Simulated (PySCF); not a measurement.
Compound: Pt(allyl)Me(PH3), C4H11PPt (singlet state).
Bonds: Pt1–C2, Pt1–C3, Pt1–C4, Pt1–C10, Pt1–P14, C2–C3, C3–C4. Hydrogens: H5, H6 on C2; H7 on C3; H8, H9 on C4; H11, H12, H13 on C10; H15, H16, H17 on P14.

Method: PBE0-D3(BJ)/def2-SVP geometry optimisation, gas phase, def2 core potentials past Kr in PySCF 2.14.0; density fitting, grid level 1; the optimiser is geomeTRIC in internal coordinates, started from a GFN2-xTB structure with every atom displaced at random (about 0.03 Å).

Step 2: E = -16849.4424 eV
```
atom  x, y, z in Å  |  force x, y, z in eV/Å
Pt1     0.0722   -0.0957   -0.0897   -0.466   0.210   0.013
C2      1.3306    0.0119    1.5889    0.052   0.144   0.325
C3      0.0030   -0.2912    2.0696    0.540  -0.113   0.095
C4     -1.0671    0.5635    1.8233    0.093   0.179  -0.071
H5      1.6788    1.0534    1.6528   -0.017  -0.051  -0.057
H6      2.1237   -0.7194    1.7780   -0.076  -0.037  -0.087
H7     -0.1705   -1.3027    2.4586   -0.191   0.034  -0.092
H8     -0.9089    1.6424    1.7142    0.041  -0.033  -0.003
H9     -2.0765    0.2703    2.1041   -0.170  -0.163  -0.047
C10     1.5172   -0.3629   -1.5417    0.106  -0.084  -0.046
H11     1.5958    0.5567   -2.1510    0.030  -0.015   0.019
H12     1.2558   -1.1882   -2.2287    0.045   0.009   0.041
H13     2.5127   -0.5729   -1.1105   -0.158   0.034  -0.083
P14    -1.5943    0.0655   -1.6390    0.165  -0.119  -0.105
H15    -2.6565   -0.8807   -1.6589    0.010   0.040   0.028
H16    -1.2632   -0.0001   -3.0234   -0.022   0.008   0.039
H17    -2.3814    1.2495   -1.6865    0.016  -0.043   0.031
```

Step 3: E = -16849.4687 eV
```
atom  x, y, z in Å  |  force x, y, z in eV/Å
Pt1     0.0579   -0.0739   -0.0843   -0.120   0.089   0.128
C2      1.3366    0.0246    1.6049    0.143  -0.036   0.167
C3      0.0192   -0.2850    2.0773   -0.207   0.070  -0.040
C4     -1.0625    0.5693    1.8256    0.112  -0.066  -0.060
H5      1.6935    1.0608    1.6668   -0.014  -0.006  -0.037
H6      2.1166   -0.7265    1.7595    0.006   0.004  -0.053
H7     -0.1974   -1.3010    2.4289    0.034  -0.007  -0.025
H8     -0.9005    1.6477    1.7253   -0.055   0.006   0.045
H9     -2.0799    0.2487    2.0750    0.099   0.007  -0.035
C10     1.4996   -0.3606   -1.5445    0.122  -0.040   0.042
H11     1.5883    0.5546   -2.1573    0.015  -0.006  -0.016
H12     1.2370   -1.1909   -2.2225    0.016  -0.008  -0.003
H13     2.4927   -0.5738   -1.1122   -0.124   0.027  -0.060
P14    -1.5746    0.0592   -1.6399   -0.027  -0.027  -0.023
H15    -2.6370   -0.8847   -1.6467    0.006  -0.010   0.002
H16    -1.2484   -0.0056   -3.0229    0.000   0.003   0.000
H17    -2.3696    1.2364   -1.6727   -0.006  -0.001  -0.032
```

Step 4: E = -16849.4737 eV
```
atom  x, y, z in Å  |  force x, y, z in eV/Å
Pt1     0.0527   -0.0638   -0.0791   -0.032   0.058   0.090
C2      1.3413    0.0260    1.6122    0.055  -0.064   0.091
C3      0.0220   -0.2830    2.0788   -0.148   0.071  -0.064
C4     -1.0586    0.5724    1.8269    0.149  -0.017  -0.090
H5      1.7017    1.0604    1.6710   -0.012   0.008  -0.022
H6      2.1178   -0.7314    1.7504    0.012   0.007  -0.028
H7     -0.2008   -1.3019    2.4175    0.052  -0.010  -0.005
H8     -0.9065    1.6530    1.7367   -0.027   0.005   0.049
H9     -2.0713    0.2430    2.0658   -0.043  -0.018   0.014
C10     1.4949   -0.3593   -1.5415    0.035  -0.015   0.016
H11     1.5897    0.5519   -2.1593    0.002  -0.003  -0.014
H12     1.2323   -1.1923   -2.2161    0.004  -0.009  -0.006
H13     2.4843   -0.5736   -1.1090   -0.033   0.008  -0.014
P14    -1.5748    0.0599   -1.6413   -0.023   0.004   0.015
H15    -2.6335   -0.8880   -1.6466    0.008  -0.017  -0.002
H16    -1.2440   -0.0068   -3.0226    0.008  -0.009  -0.004
H17    -2.3756    1.2329   -1.6835   -0.008   0.001  -0.026
```

**Question.** Estimate the geometry and energy of step 5. (The exact step hangs on the optimiser's Hessian estimate; all steps are aligned on step 4, rigid shifts and turns removed.)

**Answer.** E = -16849.4772 eV, largest force 0.069 eV/Å
```
atom  x, y, z in Å  |  force x, y, z in eV/Å
Pt1     0.0472   -0.0494   -0.0721    0.029   0.031   0.014
C2      1.3466    0.0260    1.6197   -0.026  -0.031  -0.001
C3      0.0240   -0.2796    2.0777   -0.001  -0.020  -0.025
C4     -1.0548    0.5769    1.8283   -0.034   0.008  -0.059
H5      1.7110    1.0587    1.6739   -0.004   0.013  -0.005
H6      2.1196   -0.7379    1.7381    0.005   0.007   0.006
H7     -0.1980   -1.3029    2.4029    0.028  -0.008   0.009
H8     -0.9126    1.6603    1.7605   -0.001   0.006   0.034
H9     -2.0675    0.2367    2.0590    0.006   0.014   0.015
C10     1.4881   -0.3576   -1.5378   -0.054   0.002  -0.023
H11     1.5907    0.5481   -2.1628   -0.010  -0.002  -0.004
H12     1.2226   -1.1935   -2.2082   -0.002  -0.003   0.000
H13     2.4734   -0.5754   -1.1051    0.059  -0.010   0.027
P14    -1.5753    0.0634   -1.6417   -0.009   0.033   0.022
H15    -2.6256   -0.8937   -1.6472    0.010  -0.014  -0.002
H16    -1.2322   -0.0104   -3.0196    0.010  -0.021  -0.002
H17    -2.3857    1.2295   -1.7055   -0.004  -0.005  -0.007
```

The energy changes by -0.0035 eV. The first-order estimate −F·Δx gives -0.0056 eV and the mean of the old and new forces, exact on a quadratic surface, -0.0033 eV. The step makes an angle of 71° with the force vector and moves no atom by more than 0.026 Å.

What follows is the cost of the whole optimisation. Time: 2.4 min wall; peak memory 0.67 GiB. Hardware: Arm Neoverse V1, one thread, no GPU, shared host with 32 logical CPUs at a one-minute load of 21.
